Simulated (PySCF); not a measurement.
Basis-set dependence of population analyses: `[SiH3][S][GeH2][GeH2][SiH3]`

Compound: Ge2H10SSi2.
Bonds: Si1–S2, S2–Ge3, Ge3–Ge4, Ge4–Si5. Hydrogens: H6, H7, H8 on Si1; H9, H10 on Ge3; H11, H12 on Ge4; H13, H14, H15 on Si5.

PBE0 throughout (PySCF), one geometry, spherical d and f functions. Geometry: PBE0-D3(BJ)/def2-SVP, one conformer, isolated molecule. The calculation is non-relativistic, for germanium too. Atoms taken as equivalent share a column and are averaged. The first 7 of 9 kinds of atom are listed.

Mulliken charges (e):

```
    basis  functions     Si1      S2     Ge3     Ge4     Si5  H6/H7/H8  H9/H10
   STO-3G         73  +0.426  -0.153  +0.189  +0.090  +0.402    -0.113  -0.071
    6-31G        113  +0.421  -0.415  +0.292  +0.071  +0.272    -0.077  -0.039
   6-31G*        138  +0.292  -0.297  +0.017  -0.177  +0.209    -0.045  +0.057
  cc-pVDZ        158  +0.203  -0.313  +0.181  -0.005  +0.093    -0.023  -0.008
 def2-SVP        168  +0.331  -0.395  +0.260  -0.009  +0.182    -0.047  -0.025
 pcSseg-1        204  +0.448  -0.422  +0.046  -0.290  +0.391    -0.059  +0.045
def2-TZVP        267  +0.155  -0.333  +0.118  -0.059  +0.011    -0.008  +0.038
```

IAO charges (e):

```json
{"basis": "STO-3G", "functions": "73", "Si1": "+0.504", "S2": "-0.303", "Ge3": "+0.372", "Ge4": "+0.216", "Si5": "+0.362", "H6/H7/H8": "-0.120", "H9/H10": "-0.112"}
{"basis": "6-31G", "functions": "113", "Si1": "+0.359", "S2": "-0.369", "Ge3": "+0.278", "Ge4": "+0.072", "Si5": "+0.177", "H6/H7/H8": "-0.066", "H9/H10": "-0.044"}
{"basis": "6-31G*", "functions": "138", "Si1": "+0.502", "S2": "-0.392", "Ge3": "+0.298", "Ge4": "+0.051", "Si5": "+0.309", "H6/H7/H8": "-0.106", "H9/H10": "-0.051"}
{"basis": "cc-pVDZ", "functions": "158", "Si1": "+0.499", "S2": "-0.396", "Ge3": "+0.318", "Ge4": "+0.073", "Si5": "+0.296", "H6/H7/H8": "-0.104", "H9/H10": "-0.059"}
{"basis": "def2-SVP", "functions": "168", "Si1": "+0.516", "S2": "-0.395", "Ge3": "+0.323", "Ge4": "+0.073", "Si5": "+0.311", "H6/H7/H8": "-0.110", "H9/H10": "-0.062"}
{"basis": "pcSseg-1", "functions": "204", "Si1": "+0.516", "S2": "-0.402", "Ge3": "+0.320", "Ge4": "+0.068", "Si5": "+0.311", "H6/H7/H8": "-0.108", "H9/H10": "-0.059"}
{"basis": "def2-TZVP", "functions": "267", "Si1": "+0.540", "S2": "-0.408", "Ge3": "+0.331", "Ge4": "+0.075", "Si5": "+0.328", "H6/H7/H8": "-0.115", "H9/H10": "-0.063"}
```

Hirshfeld charges (e):

| basis | functions | Si1 | S2 | Ge3 | Ge4 | Si5 | H6/H7/H8 | H9/H10 |
| --- | --- | --- | --- | --- | --- | --- | --- | --- |
| STO-3G | 73 | +0.326 | -0.160 | +0.189 | +0.103 | +0.277 | -0.082 | -0.063 |
| 6-31G | 113 | +0.267 | -0.202 | +0.215 | +0.127 | +0.182 | -0.060 | -0.055 |
| 6-31G* | 138 | +0.270 | -0.186 | +0.194 | +0.101 | +0.197 | -0.064 | -0.047 |
| cc-pVDZ | 158 | +0.272 | -0.165 | +0.221 | +0.133 | +0.206 | -0.071 | -0.060 |
| def2-SVP | 168 | +0.276 | -0.155 | +0.216 | +0.131 | +0.214 | -0.073 | -0.060 |
| pcSseg-1 | 204 | +0.277 | -0.173 | +0.227 | +0.140 | +0.206 | -0.072 | -0.060 |
| def2-TZVP | 267 | +0.267 | -0.166 | +0.226 | +0.136 | +0.204 | -0.071 | -0.059 |

ESP-fitted charges (e):

```tsv
basis	functions	Si1	S2	Ge3	Ge4	Si5	H6/H7/H8	H9/H10
STO-3G	73	+0.325	-0.229	+0.177	+0.033	+0.237	-0.071	-0.037
6-31G	113	+0.373	-0.429	+0.261	+0.080	+0.214	-0.059	-0.028
6-31G*	138	+0.234	-0.291	+0.102	+0.072	+0.139	-0.033	+0.009
cc-pVDZ	158	+0.153	-0.242	+0.132	+0.131	+0.077	-0.018	-0.010
def2-SVP	168	+0.219	-0.262	+0.157	+0.114	+0.115	-0.036	-0.016
pcSseg-1	204	+0.287	-0.297	+0.147	+0.072	+0.191	-0.049	-0.008
def2-TZVP	267	+0.159	-0.225	+0.135	+0.120	+0.113	-0.024	-0.013
```

Some averages cover members that differ in this geometry, most widely: H6/H7/H8, ESP-fitted in 6-31G -0.078 to -0.035; H6/H7/H8, IAO in 6-31G -0.080 to -0.046; H6/H7/H8, ESP-fitted in def2-SVP -0.048 to -0.016; H6/H7/H8, ESP-fitted in pcSseg-1 -0.060 to -0.029 e.

**Question.** Which scheme is steadiest as the basis changes?

**Answer.** Largest range over the bases for any column: Hirshfeld 0.10 e, IAO 0.18 e, ESP-fitted 0.22 e, Mulliken 0.39 e. Hirshfeld charges move least and Mulliken charges most, counted in e. Without the minimal STO-3G basis the ranges are Hirshfeld 0.05, IAO 0.18, ESP-fitted 0.22, Mulliken 0.38 e.

**Question.** How much do the charges still move between the two largest bases, pcSseg-1 and def2-TZVP?

**Answer.** At most, over all atoms: Mulliken 0.381 e, IAO 0.024 e, Hirshfeld 0.010 e, ESP-fitted 0.128 e.

**Question.** What do the same runs give for the total energy, the frontier levels and the dipole moment?

**Answer.** 
```csv
basis,energy (Eh),HOMO (eV),LUMO (eV),μ (D)
STO-3G,-5077.4661,-3.28,5.00,0.97
6-31G,-5135.4605,-7.06,-0.69,2.22
6-31G*,-5135.6986,-7.05,-0.53,1.62
cc-pVDZ,-5136.2621,-7.09,-0.46,1.33
def2-SVP,-5135.4981,-7.13,-0.44,1.34
pcSseg-1,-5135.8518,-7.24,-0.64,1.46
def2-TZVP,-5136.3639,-7.17,-0.59,1.20
```

The dipole is fixed by the density alone, so its range of 1.25 D shows that the density itself changes with the basis, not only its division among atoms.

Wall time of the runs with 15 atoms in the input: PBE0/STO-3G NMR shielding, 9.4 s; PBE0/6-31G NMR shielding, 19 s; PBE0/6-31G* NMR shielding, 24 s; PBE0/def2-SVP NMR shielding, 28 s; PBE0/cc-pVDZ NMR shielding, 31 s; PBE0/pcSseg-1 NMR shielding, 38 s; PBE0/def2-TZVP NMR shielding, 66 s. They ran on one thread (processor not recorded). This isn't a like-for-like benchmark.
